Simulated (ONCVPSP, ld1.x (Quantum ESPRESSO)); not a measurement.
**Hardness and transferability of assorted potentials**

Generated with ld1.x 7.5 (TM, RRKJ, ultrasoft, PAW), atompaw 4.2 or ONCVPSP 4.0.1. The cutoff is in Ry: for ld1.x and atompaw files where the sum of valence levels is converged to 10 mRy in a Bessel basis, for ONCV files where the hardest occupied wave has 1 mHa per electron of residual kinetic energy. The error is the largest all-electron minus pseudo excitation energy over each file’s own four to seven test configurations (ionisations up to +4, promotions, holes and added fractions of an electron), all of which were solved. The labels leave out finer settings (local radius, basis sizes, second energies), which also bear on the numbers. Spin-polarised tests are not counted. The rows are a selection from randomly drawn settings: files with unsolved tests, undetermined cutoffs or missed reference levels are left out.

A true bound ghost makes a file unfit for plane-wave use even where its test errors are small: the radial tests pick states by their node count and pass the ghost by.

```csv
element,potential,cutoff (Ry),largest error (meV),bound ghosts
B,"TM, Wu–Cohen, scalar-relativistic, rc 1.20/2.20/1.18 (spd), local d, core correction yes, reference 2s2 2p1",21,+100,none
Ce,"ONCV, PBEsol, scalar-relativistic, rc 2.60/1.95/4.00/1.40 (spdf), local smoothed, core correction no, reference 4f1 5s2 5p6 5d1 6s1.5, qcut 5.9/4.5/3.7/13.4, projectors 3/2/2/2",137,-8.1,s
Ta,"ONCV, PBE, fully relativistic, rc 1.75/2.05/2.00 (spd), local smoothed, core correction yes, reference 5s2 5p6 5d3 6s1.5, qcut 8.3/6.4/4.6, projectors 2/3/2",49,+14,none
Re,"ONCV, PBE, scalar-relativistic, rc 1.95/1.95/1.50 (spd), local smoothed, core correction no, reference 5s2 5p6 5d5 6s2, qcut 6.2/7.1/6.9, projectors 2/2/2",30,-155,none
At,"ONCV, PBE, scalar-relativistic, rc 1.70/1.90/1.80 (spd), local smoothed, core correction no, reference 5d10 6s2 6p4, qcut 3.1/3.9/9.3, projectors 3/2/1",83,-251,s
```

(1) Fill in the row for Zr: ONCV, PBE, scalar-relativistic, rc 1.75/1.80/2.80 (spd), local smoothed, core correction yes, reference 4s2 4p6 4d2 5s2, qcut 8.8/6.4/6.2, projectors 2/2/2.

(2) Fill in the row for Ta: ONCV, PBE, scalar-relativistic, rc 1.95/2.05/2.55 (spd), local smoothed, core correction no, reference 5s2 5p6 5d3 6s1, qcut 6.2/5.8/6.1, projectors 2/2/2.

(3) Fill in the row for P: PAW, LDA (PZ), non-relativistic, rc 1.40/2.05 (sp), local smoothed, core correction yes, reference 3s2 3p3.

Results:

(1) cutoff 44 Ry, largest error -82 meV, bound ghosts: none.

(2) cutoff 24 Ry, largest error +6.0 meV, bound ghosts: none.

(3) cutoff 18 Ry, largest error -44 meV, bound ghosts: none.

Time and hardware: 8 timed runs behind this needed 1.7 to 6.5 s of wall time each (median 3.5 s), on one thread (processor not recorded).
